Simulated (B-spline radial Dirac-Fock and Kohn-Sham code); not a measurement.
**Internal conversion coefficients of At at 817 keV**

Z = 85 (astatine), transition energy 817 keV. Calculated with a radial atomic solver, using a Dirac-Hartree-Slater potential of the neutral atom with a Latter tail (no hole, which puts coefficients of high multipoles low close above an edge), finite nucleus with surface currents. Subshells that would emit electrons below 1 keV are left out.

```
subshell  electron energy (keV)        E1        E5        M2        M3        M4
       K                 721.27   0.00340    0.0832    0.0750     0.144     0.265
      L1                 799.51  0.000464    0.0218    0.0131    0.0287    0.0609
      L2                 800.22  4.89e-05    0.0391   0.00180   0.00538    0.0148
      L3                 802.79  2.99e-05   0.00537  0.000242   0.00192   0.00960
      M1                 812.68  0.000106   0.00560   0.00313   0.00697    0.0151
      M2                 812.99  1.26e-05    0.0107  0.000479   0.00145   0.00402
      M3                 813.57  8.04e-06   0.00153  6.75e-05  0.000549   0.00280
      M4                 814.09  7.30e-08  0.000121  8.78e-07  8.38e-06  5.28e-05
      M5                 814.21  1.09e-07  2.70e-05  1.98e-07  9.55e-07  1.15e-05
   total                          0.00411     0.173    0.0951     0.191     0.380
```

Task: For a pure M3 transition, what fraction of decays emits a photon?

Result: 1/(1 + α) = 0.839 with the total α = 0.191; the total includes the outer subshells that are not listed.
